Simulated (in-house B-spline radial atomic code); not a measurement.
**Ionising Cf+ with different functionals**

Computed with an all-electron radial atomic-structure program (B-spline basis): scalar-relativistic (spin-free X2C) Hamiltonian, Fermi nucleus of rms radius 5.84348 fm, spin-polarised at highest spin, spherical fractional occupations for the functionals, and exact exchange of hybrids averaged over the configuration. The ionisation energy is the difference of two self-consistent energies, [Rn] 5f10 7s1 → [Rn] 5f10, without Breit or QED terms; ε is the level of the shell that loses the electron (its least bound occupied spin orbital). There is no spin-orbit coupling in this Hamiltonian.

```
   method                    rung  ΔSCF (eV)  -ε(7s) (eV)
     PBE0           global hybrid      12.29        10.22
    B3LYP           global hybrid      12.54        10.22
    TPSSh           global hybrid      12.13         9.73
BHandHLYP           global hybrid      12.16        10.70
  r2SCAN0           global hybrid      12.14        10.34
    B97-1           global hybrid      12.04         9.82
    HSE06  range-separated hybrid      12.33         9.92
    wB97X  range-separated hybrid      11.84        11.77
CAM-B3LYP  range-separated hybrid      12.45        11.29
  LC-wPBE  range-separated hybrid      12.05        12.09
```

(1) Among the functionals, which spreads more, the ΔSCF values or the orbital energies?

(2) How do they compare with the NIST value?

Results:

(1) The orbital energies: ΔSCF values span about 0.70 eV and the orbital energies 2.37 eV.

(2) NIST lists 12.0 eV ± 0.4 (semi-empirical, ground level to ground level). Errors run from -0.16 to +0.54 eV; all lie within about twice that uncertainty, so the table can't rank the methods.

Time and hardware: 10 timed runs behind this took 0.58 to 4.5 s of wall time each (median 0.74 s), on one thread (processor not recorded).
